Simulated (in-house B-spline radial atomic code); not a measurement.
# Po⁺: [Xe] 4f14 5d10 6s2 (6p3/2)2 (6g9/2)1 (an excited or competing configuration)

Level of theory: Dirac-Hartree-Fock, average of the jj configuration, Fermi nucleus of rms radius 5.5628 fm; calculated with a B-spline radial code for spherical atoms.

Screening seen three ways: the hydrogenic charge with the same mean radius, Z_r = [3n² - l(l+1)]/(2<r>), the one with the same energy, Z_e = n√(-2ε), and Slater's rules. Values are occupation-weighted means over j. An effective charge above Z reflects the relativistic contraction of the inner shells.

```json
{"shell": "1s", "electrons": "2", "ε (eV)": "-93755", "<r> (bohr)": "0.01554", "Z_r": "96.53", "Z_e": "83.01", "Slater": "83.70"}
{"shell": "2s", "electrons": "2", "ε (eV)": "-17089", "<r> (bohr)": "0.06465", "Z_r": "92.81", "Z_e": "70.88", "Slater": "79.85"}
{"shell": "2p", "electrons": "6", "ε (eV)": "-14757", "<r> (bohr)": "0.05907", "Z_r": "84.64", "Z_e": "65.87", "Slater": "79.85"}
{"shell": "3s", "electrons": "2", "ε (eV)": "-4234.9", "<r> (bohr)": "0.1679", "Z_r": "80.42", "Z_e": "52.93", "Slater": "72.75"}
{"shell": "3p", "electrons": "6", "ε (eV)": "-3550.7", "<r> (bohr)": "0.1697", "Z_r": "73.66", "Z_e": "48.46", "Slater": "72.75"}
{"shell": "3d", "electrons": "10", "ε (eV)": "-2791.4", "<r> (bohr)": "0.1552", "Z_r": "67.64", "Z_e": "42.97", "Slater": "62.85"}
{"shell": "4s", "electrons": "2", "ε (eV)": "-1039", "<r> (bohr)": "0.3697", "Z_r": "64.91", "Z_e": "34.95", "Slater": "56.25"}
{"shell": "4p", "electrons": "6", "ε (eV)": "-808.3", "<r> (bohr)": "0.3927", "Z_r": "58.56", "Z_e": "30.83", "Slater": "56.25"}
{"shell": "4d", "electrons": "10", "ε (eV)": "-523.18", "<r> (bohr)": "0.4133", "Z_r": "50.82", "Z_e": "24.80", "Slater": "44.85"}
{"shell": "4f", "electrons": "14", "ε (eV)": "-218.22", "<r> (bohr)": "0.428", "Z_r": "42.05", "Z_e": "16.02", "Slater": "33.45"}
{"shell": "5s", "electrons": "2", "ε (eV)": "-214.56", "<r> (bohr)": "0.8179", "Z_r": "45.85", "Z_e": "19.86", "Slater": "26.35"}
{"shell": "5p", "electrons": "6", "ε (eV)": "-145.56", "<r> (bohr)": "0.9232", "Z_r": "39.54", "Z_e": "16.35", "Slater": "26.35"}
{"shell": "5d", "electrons": "10", "ε (eV)": "-59.924", "<r> (bohr)": "1.162", "Z_r": "29.70", "Z_e": "10.49", "Slater": "12.85"}
{"shell": "6s", "electrons": "2", "ε (eV)": "-36.976", "<r> (bohr)": "2.013", "Z_r": "26.83", "Z_e": "9.89", "Slater": "7.65"}
{"shell": "6p", "electrons": "2", "ε (eV)": "-22.843", "<r> (bohr)": "2.566", "Z_r": "20.65", "Z_e": "7.77", "Slater": "7.65"}
{"shell": "6g", "electrons": "1", "ε (eV)": "-1.5127", "<r> (bohr)": "21.97", "Z_r": "2.00", "Z_e": "2.00", "Slater": "-"}
```

The least bound orbital is 6g9/2 at -1.513 eV, and it is also the most diffuse (<r> = 21.97 bohr).

For the 1s electron the small component carries 10.3 % of the norm, the zero-frequency Breit interaction raises the level by 372.8 eV, self-energy by 244.5 eV, and vacuum polarisation lowers it by 53.78 eV.

Run time: the calculation behind this needed 4 s of wall time on one thread (processor not recorded).
